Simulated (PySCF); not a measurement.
PySCF input file for 1,1-dichloro-3,3-difluoroprop-1-ene (C₃H₂Cl₂F₂), SMILES ClC(=CC(F)F)Cl, PBE/def2-TZVP. Geometry: B3LYP-D3(BJ)/def2-SVP. One conformer was computed; it need not be the lowest.

```python
import numpy as np
from pyscf import gto, scf, dft, lo
from pyscf.data import radii
from pyscf.prop.polarizability import rks as pol

mol = gto.M(
    atom='''
    F     0.26383662   -2.47353241    1.09533635
    C    -0.08730673   -1.74420011    0.00000000
    F     0.26383663   -2.47353241   -1.09533635
    C     0.66301052   -0.45231550    0.00000000
    C     0.10512140    0.76265297   -0.00000000
    Cl   -1.61063859    1.04199841   -0.00000000
    Cl    1.05732613    2.20926046    0.00000000
    H    -1.18029055   -1.61296005   -0.00000000
    H     1.75259195   -0.53168149   -0.00000001
    ''',
    basis='def2-TZVP',
    charge=0,
    spin=0,
    symmetry=True,
    max_memory=1600,
    verbose=4,
)
mf = dft.RKS(mol, xc='pbe').density_fit(auxbasis='def2-universal-jkfit')
mf.grids.level = 3
mf.conv_tol = 1e-10
mf.max_cycle = 100
mf.kernel()
mf.analyze()

# [left out here: the lines that compute and print the populations, bond orders and multipoles]
```

It prints:

```
PySCF version 2.14.0

[INPUT] verbose = 4
[INPUT] num. atoms = 9
[INPUT] num. electrons = 72
[INPUT] charge = 0
[INPUT] spin (= nelec alpha-beta = 2S) = 0
[INPUT] symmetry True subgroup None
[INPUT] Mole.unit = angstrom
[INPUT] Symbol           X                Y                Z      unit          X                Y                Z       unit  Magmom
[INPUT]  1 F      0.263836620000  -2.473532410000   1.095336350000 AA    0.498578953431  -4.674298815135   2.069885715781 Bohr   0.0
[INPUT]  2 C     -0.087306730000  -1.744200110000   0.000000000000 AA   -0.164985808531  -3.296060514336   0.000000000000 Bohr   0.0
[INPUT]  3 F      0.263836630000  -2.473532410000  -1.095336350000 AA    0.498578972328  -4.674298815135  -2.069885715781 Bohr   0.0
[INPUT]  4 C      0.663010520000  -0.452315500000   0.000000000000 AA    1.252908300505  -0.854752416896   0.000000000000 Bohr   0.0
[INPUT]  5 C      0.105121400000   0.762652970000   0.000000000000 AA    0.198650655831   1.441205241386   0.000000000000 Bohr   0.0
[INPUT]  6 Cl    -1.610638590000   1.041998410000   0.000000000000 AA   -3.043665820756   1.969091617132   0.000000000000 Bohr   0.0
[INPUT]  7 Cl     1.057326130000   2.209260460000   0.000000000000 AA    1.998056810046   4.174897207231   0.000000000000 Bohr   0.0
[INPUT]  8 H     -1.180290550000  -1.612960050000   0.000000000000 AA   -2.230425886912  -3.048052744365   0.000000000000 Bohr   0.0
[INPUT]  9 H      1.752591950000  -0.531681490000  -0.000000010000 AA    3.311918793617  -1.004732401601  -0.000000018897 Bohr   0.0

nuclear repulsion = 425.293980834344
point group symmetry = Cs
symmetry origin: [-7.87385842e-10  7.87385734e-10 -2.62461962e-10]
symmetry axis x: [ 1.00000000e+00  4.69820428e-10 -2.32318861e-09]
symmetry axis y: [ 4.69820428e-10 -1.00000000e+00 -2.46347881e-11]
symmetry axis z: [-2.32318861e-09  2.46352779e-11 -1.00000000e+00]
num. orbitals of irrep A' = 154
num. orbitals of irrep A" = 87
number of shells = 89
number of NR pGTOs = 372
[...]
MO #229 (A" #85), energy= 10.5072605476383 occ= 0
MO #230 (A" #86), energy= 10.508827487938 occ= 0
MO #231 (A' #145), energy= 10.5416858455117 occ= 0
MO #232 (A' #146), energy= 10.591482374713 occ= 0
MO #233 (A' #147), energy= 10.9996006866992 occ= 0
MO #234 (A' #148), energy= 11.1435544261402 occ= 0
MO #235 (A' #149), energy= 21.636268771918 occ= 0
MO #236 (A' #150), energy= 22.2108762550237 occ= 0
MO #237 (A' #151), energy= 22.372786159014 occ= 0
MO #238 (A' #152), energy= 25.1421484658808 occ= 0
MO #239 (A' #153), energy= 25.5457121508654 occ= 0
MO #240 (A" #87), energy= 56.5741061267715 occ= 0
MO #241 (A' #154), energy= 56.7217510209764 occ= 0
 ** Mulliken pop on meta-lowdin orthogonal AOs  **
 ** Mulliken pop  **
pop of  0 F 1s            1.99995
pop of  0 F 2s            1.84634
pop of  0 F 3s            0.00479
pop of  0 F 4s            0.00066
pop of  0 F 5s            0.00004
pop of  0 F 2px           1.92310
pop of  0 F 2py           1.80762
pop of  0 F 2pz           1.67490
pop of  0 F 3px           0.00361
pop of  0 F 3py           0.00251
pop of  0 F 3pz           0.00202
pop of  0 F 4px           0.00010
pop of  0 F 4py           0.00013
pop of  0 F 4pz           0.00018
pop of  0 F 3dxy          0.00061
pop of  0 F 3dyz          0.00261
pop of  0 F 3dz^2         0.00190
pop of  0 F 3dxz          0.00120
pop of  0 F 3dx2-y2       0.00063
pop of  0 F 4dxy          0.00007
pop of  0 F 4dyz          0.00032
pop of  0 F 4dz^2         0.00022
pop of  0 F 4dxz          0.00014
pop of  0 F 4dx2-y2       0.00008
pop of  0 F 4f-3          0.00001
pop of  0 F 4f-2          0.00006
pop of  0 F 4f-1          0.00013
pop of  0 F 4f+0          0.00005
pop of  0 F 4f+1          0.00004
pop of  0 F 4f+2          0.00006
pop of  0 F 4f+3          0.00001
pop of  1 C 1s            1.99987
pop of  1 C 2s            0.94498
pop of  1 C 3s            0.00814
pop of  1 C 4s            0.00045
pop of  1 C 5s            0.00008
pop of  1 C 2px           1.07598
pop of  1 C 2py           0.83480
pop of  1 C 2pz           0.65174
pop of  1 C 3px           0.00905
pop of  1 C 3py           0.01088
pop of  1 C 3pz           0.01393
pop of  1 C 4px           0.00061
pop of  1 C 4py           0.00040
pop of  1 C 4pz           0.00030
pop of  1 C 3dxy          0.00321
pop of  1 C 3dyz          0.00324
pop of  1 C 3dz^2         0.00537
pop of  1 C 3dxz          0.00479
pop of  1 C 3dx2-y2       0.00293
pop of  1 C 4dxy          0.00022
pop of  1 C 4dyz          0.00044
pop of  1 C 4dz^2         0.00020
pop of  1 C 4dxz          0.00003
pop of  1 C 4dx2-y2       0.00041
pop of  1 C 4f-3          0.00016
pop of  1 C 4f-2          0.00012
pop of  1 C 4f-1          0.00076
pop of  1 C 4f+0          0.00036
pop of  1 C 4f+1          0.00026
pop of  1 C 4f+2          0.00024
pop of  1 C 4f+3          0.00070
pop of  2 F 1s            1.99995
pop of  2 F 2s            1.84634
pop of  2 F 3s            0.00479
pop of  2 F 4s            0.00066
pop of  2 F 5s            0.00004
pop of  2 F 2px           1.92310
pop of  2 F 2py           1.80762
pop of  2 F 2pz           1.67490
pop of  2 F 3px           0.00361
pop of  2 F 3py           0.00251
pop of  2 F 3pz           0.00202
pop of  2 F 4px           0.00010
pop of  2 F 4py           0.00013
pop of  2 F 4pz           0.00018
pop of  2 F 3dxy          0.00061
pop of  2 F 3dyz          0.00261
pop of  2 F 3dz^2         0.00190
pop of  2 F 3dxz          0.00120
pop of  2 F 3dx2-y2       0.00063
pop of  2 F 4dxy          0.00007
pop of  2 F 4dyz          0.00032
pop of  2 F 4dz^2         0.00022
pop of  2 F 4dxz          0.00014
pop of  2 F 4dx2-y2       0.00008
pop of  2 F 4f-3          0.00001
pop of  2 F 4f-2          0.00006
pop of  2 F 4f-1          0.00013
pop of  2 F 4f+0          0.00005
pop of  2 F 4f+1          0.00004
pop of  2 F 4f+2          0.00006
pop of  2 F 4f+3          0.00001
pop of  3 C 1s            1.99985
pop of  3 C 2s            0.99809
pop of  3 C 3s            0.00467
pop of  3 C 4s            0.00090
pop of  3 C 5s            0.00011
pop of  3 C 2px           1.09663
pop of  3 C 2py           1.00722
pop of  3 C 2pz           1.04147
pop of  3 C 3px           0.00453
pop of  3 C 3py           0.00662
pop of  3 C 3pz           0.00388
pop of  3 C 4px           0.00073
pop of  3 C 4py           0.00132
pop of  3 C 4pz           0.00022
pop of  3 C 3dxy          0.00187
pop of  3 C 3dyz          0.00109
pop of  3 C 3dz^2         0.00242
pop of  3 C 3dxz          0.00050
pop of  3 C 3dx2-y2       0.00094
pop of  3 C 4dxy          0.00037
pop of  3 C 4dyz          0.00036
pop of  3 C 4dz^2         0.00020
pop of  3 C 4dxz          0.00013
pop of  3 C 4dx2-y2       0.00062
pop of  3 C 4f-3          0.00023
pop of  3 C 4f-2          0.00004
pop of  3 C 4f-1          0.00062
pop of  3 C 4f+0          0.00041
pop of  3 C 4f+1          0.00060
pop of  3 C 4f+2          0.00011
pop of  3 C 4f+3          0.00117
pop of  4 C 1s            1.99987
pop of  4 C 2s            1.01540
pop of  4 C 3s            0.00568
pop of  4 C 4s            0.00113
pop of  4 C 5s            0.00008
pop of  4 C 2px           0.87184
pop of  4 C 2py           0.98285
pop of  4 C 2pz           1.08277
pop of  4 C 3px           0.00614
pop of  4 C 3py           0.00577
pop of  4 C 3pz           0.00051
pop of  4 C 4px           0.00101
pop of  4 C 4py           0.00172
pop of  4 C 4pz           0.00046
pop of  4 C 3dxy          0.00324
pop of  4 C 3dyz          0.00235
pop of  4 C 3dz^2         0.00331
pop of  4 C 3dxz          0.00262
pop of  4 C 3dx2-y2       0.00321
pop of  4 C 4dxy          0.00029
pop of  4 C 4dyz          0.00011
pop of  4 C 4dz^2         0.00018
pop of  4 C 4dxz          0.00006
pop of  4 C 4dx2-y2       0.00026
pop of  4 C 4f-3          0.00036
pop of  4 C 4f-2          0.00005
pop of  4 C 4f-1          0.00096
pop of  4 C 4f+0          0.00092
pop of  4 C 4f+1          0.00091
pop of  4 C 4f+2          0.00005
pop of  4 C 4f+3          0.00144
pop of  5 Cl 1s           1.99999
pop of  5 Cl 2s           1.99963
pop of  5 Cl 3s           1.86938
pop of  5 Cl 4s           0.00320
pop of  5 Cl 5s           0.00022
pop of  5 Cl 2px          1.99986
pop of  5 Cl 2py          1.99990
pop of  5 Cl 2pz          1.99990
pop of  5 Cl 3px          1.24479
pop of  5 Cl 3py          1.93473
pop of  5 Cl 3pz          1.91342
pop of  5 Cl 4px          0.00566
pop of  5 Cl 4py          0.00226
pop of  5 Cl 4pz          0.00158
pop of  5 Cl 5px          0.00045
pop of  5 Cl 5py          0.00015
pop of  5 Cl 5pz          0.00013
pop of  5 Cl 6px          0.00006
pop of  5 Cl 6py          0.00015
pop of  5 Cl 6pz          0.00005
pop of  5 Cl 3dxy         0.00308
pop of  5 Cl 3dyz         0.00068
pop of  5 Cl 3dz^2        0.00256
pop of  5 Cl 3dxz         0.00490
pop of  5 Cl 3dx2-y2      0.00657
pop of  5 Cl 4dxy         0.00044
pop of  5 Cl 4dyz         0.00004
pop of  5 Cl 4dz^2        0.00001
pop of  5 Cl 4dxz         0.00011
pop of  5 Cl 4dx2-y2      0.00013
pop of  5 Cl 4f-3         0.00026
pop of  5 Cl 4f-2         0.00005
pop of  5 Cl 4f-1         0.00003
pop of  5 Cl 4f+0         0.00011
pop of  5 Cl 4f+1         0.00024
pop of  5 Cl 4f+2         0.00015
pop of  5 Cl 4f+3         0.00036
pop of  6 Cl 1s           1.99999
pop of  6 Cl 2s           1.99963
pop of  6 Cl 3s           1.86779
pop of  6 Cl 4s           0.00341
pop of  6 Cl 5s           0.00022
pop of  6 Cl 2px          1.99989
pop of  6 Cl 2py          1.99987
pop of  6 Cl 2pz          1.99990
pop of  6 Cl 3px          1.72479
pop of  6 Cl 3py          1.45073
pop of  6 Cl 3pz          1.90902
pop of  6 Cl 4px          0.00368
pop of  6 Cl 4py          0.00473
pop of  6 Cl 4pz          0.00167
pop of  6 Cl 5px          0.00024
pop of  6 Cl 5py          0.00035
pop of  6 Cl 5pz          0.00013
pop of  6 Cl 6px          0.00012
pop of  6 Cl 6py          0.00010
pop of  6 Cl 6pz          0.00005
pop of  6 Cl 3dxy         0.00644
pop of  6 Cl 3dyz         0.00429
pop of  6 Cl 3dz^2        0.00249
pop of  6 Cl 3dxz         0.00129
pop of  6 Cl 3dx2-y2      0.00322
pop of  6 Cl 4dxy         0.00014
pop of  6 Cl 4dyz         0.00007
pop of  6 Cl 4dz^2        0.00001
pop of  6 Cl 4dxz         0.00007
pop of  6 Cl 4dx2-y2      0.00045
pop of  6 Cl 4f-3         0.00024
pop of  6 Cl 4f-2         0.00016
pop of  6 Cl 4f-1         0.00018
pop of  6 Cl 4f+0         0.00011
pop of  6 Cl 4f+1         0.00009
pop of  6 Cl 4f+2         0.00005
pop of  6 Cl 4f+3         0.00042
pop of  7 H 1s            0.86740
pop of  7 H 2s            0.00645
pop of  7 H 3s            0.00346
pop of  7 H 2px           0.00114
pop of  7 H 2py           0.00023
pop of  7 H 2pz           0.00051
pop of  8 H 1s            0.83267
pop of  8 H 2s            0.00642
pop of  8 H 3s            0.00321
pop of  8 H 2px           0.00071
pop of  8 H 2py           0.00012
pop of  8 H 2pz           0.00023
 [note: PySCF takes these on meta-Lowdin orbitals]
 ** Mulliken atomic charges  **
charge of    0F =     -0.27406
charge of    1C =      0.42539
charge of    2F =     -0.27406
charge of    3C =     -0.17791
charge of    4C =      0.00445
charge of    5Cl =      0.00475
charge of    6Cl =      0.01400
charge of    7H =      0.12080
charge of    8H =      0.15665
Dipole moment(X, Y, Z, Debye): -0.22756,  1.11200, -0.00000
Mulliken charges [-0.1568  0.2332 -0.1568 -0.17    0.1055 -0.0369 -0.0344  0.0711  0.1449] spin [0. 0. 0. 0. 0. 0. 0. 0. 0.]
lowdin charges [ 0.1683 -0.4969  0.1683 -0.203  -0.7657  0.4197  0.4247  0.1227  0.1619] spin [0. 0. 0. 0. 0. 0. 0. 0. 0.]
meta_lowdin charges [-0.2741  0.4254 -0.2741 -0.1779  0.0044  0.0048  0.014   0.1208  0.1566] spin [0. 0. 0. 0. 0. 0. 0. 0. 0.]
IAO charges [-0.2869  0.4228 -0.2869 -0.214  -0.0371  0.028   0.0358  0.149   0.1893] spin [0. 0. 0. 0. 0. 0. 0. 0. 0.]
bond order F1-C2: Mayer 1.115, Wiberg (Lowdin) 1.732
bond order C2-F3: Mayer 1.115, Wiberg (Lowdin) 1.732
bond order F1-C4: Mayer -0.004, Wiberg (Lowdin) 0.126
bond order C2-C4: Mayer 0.999, Wiberg (Lowdin) 1.208
bond order F3-C4: Mayer -0.004, Wiberg (Lowdin) 0.126
bond order C2-C5: Mayer 0.041, Wiberg (Lowdin) 0.229
bond order C4-C5: Mayer 1.761, Wiberg (Lowdin) 2.007
bond order C4-Cl6: Mayer 0.060, Wiberg (Lowdin) 0.222
bond order C5-Cl6: Mayer 1.169, Wiberg (Lowdin) 1.724
bond order C4-Cl7: Mayer 0.089, Wiberg (Lowdin) 0.237
bond order C5-Cl7: Mayer 1.138, Wiberg (Lowdin) 1.745
bond order Cl6-Cl7: Mayer 0.048, Wiberg (Lowdin) 0.128
bond order C2-H8: Mayer 0.972, Wiberg (Lowdin) 0.856
bond order C4-H9: Mayer 0.924, Wiberg (Lowdin) 0.804
bond order C5-H9: Mayer 0.002, Wiberg (Lowdin) 0.121
dipole / D [-0.2276  1.112  -0.    ] traceless quadrupole (Buckingham) / D A [[ 7.1981  2.674   0.    ]
 [ 2.674  -5.1611  0.    ]
 [ 0.      0.     -2.037 ]]
ESP charges [-0.2066  0.3768 -0.2066 -0.1111 -0.1499  0.0399  0.0318  0.0623  0.1635]
Isotropic polarizability 64.5510563717
Polarizability anisotropy 34.8948246577
```

The calculation finished and met its thresholds.
